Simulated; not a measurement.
Reactions of `C[S][AlH][OH]`.

Computed with an electronic-structure code on PBE0-D4/def2-TZVP structures; ΔE is electronic, products minus reactants. CCSD(T)/CBS adds triple-zeta CCSD(T) − MP2 to the extrapolated MP2 energy (def2 sets, frozen cores). This one scheme is used for every species. DFT in def2-TZVPP. def2 core potentials past Kr. For Br, Sn, W outer-core shells are correlated without core-valence functions, which leaves a few kJ/mol of doubt a bond. Scalar relativity is left out up to krypton. One conformer a species, not always the lowest. Close contacts that the SMILES don't draw, and that count in the energies: Br···Al 2.72 Å in `[OH][AlH][CH2]Br`.

```csv
reaction,HF/CBS(def2) (kJ/mol),ωB97X-V (kJ/mol),PBE0-D4 (kJ/mol)
`C[S][AlH][OH]` + `BB1CC1` → `[BH2][AlH][S]C` + `OB1CC1`,63,70,70
`C[S][AlH][OH]` + HCl → `[OH][AlH][Cl]` + CH₃SH,-77,-63,-57
`C[S][AlH][OH]` + `C[N](C)[W]([OH])(=[S])=[S]` → `C[O][W](=[S])(=[S])[N](C)C` + `[OH][AlH][SH]`,12,20,24
`C[S][AlH][OH]` + `[CH3][Sn][NH2]` → `[CH3][AlH][S]C` + `[NH2][Sn][OH]`,53,42,44
`C[S][AlH][OH]` + `NBCF` → `C[S][AlH][CH2]F` + `NBO`,52,51,47
`C[S][AlH][OH]` + `[CH3][Sn][Cl]` → `C[S][AlH][Cl]` + `[CH3][Sn][OH]`,57,43,45
`C[S][AlH][OH]` + `[SiH3][SiH]1CC1` → `C[S][AlH2]` + `O[Si]1([SiH3])CC1`,50,56,59
`C[S][AlH][OH]` + `CCBr` → `[OH][AlH][CH2]Br` + `CSC`,122,112,113
`C[S][AlH][OH]` + `N=[CH][AlH2]` → `[OH][AlH][AlH2]` + `CSC=N`,105,90,78
`C[S][AlH][OH]` + `O=C(O)C(F)(F)F` → `COC(=O)C(F)(F)F` + `[OH][AlH][SH]`,7,14,21
```

(1) Give the CCSD(T)/CBS values in the same order. (An estimate is asked.)

Largest T1 diagnostic: 0.021, for `C[N](C)[W]([OH])(=[S])=[S]`.

Results:

(1) The program gave: 72, -59, 24, 47, 54, 43, 61, 114, 98, 18 kJ/mol.

Wall-clock times of runs on species here (2 to 17 atoms): PBE0-D4/def2-TZVPP single point (30 runs), 0.2 to 8 s each on 2 to 4 threads, plus one NVIDIA H100 GPU for 3 of the runs; PBE0-D4/def2-TZVP vibrational analysis (25 runs), 1.5 s to 4.1 min each on 2 to 4 threads, plus one NVIDIA H100 GPU for 2 of the runs. They ran on various AMD EPYC, Arm Neoverse and Intel Xeon processors (where recorded). Some hosts and some GPUs were shared with other jobs. The program was a development build.
